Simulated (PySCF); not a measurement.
Caution: the restricted solution is unstable towards spin-unrestricted or complex orbitals, so a lower solution exists.

Species: C₂H₂N, SMILES `C#C[NH+]` (charge 1, multiplicity 1).

### Question
What HOMO–LUMO gap, HOMO and LUMO does PBE0-D3(BJ)/def2-TZVP in PySCF 2.14.0 give?

### Answer

```
Quantity           Value
-------------  ---------
HOMO–LUMO gap    2.69 eV
HOMO           -15.19 eV
LUMO           -12.50 eV
```
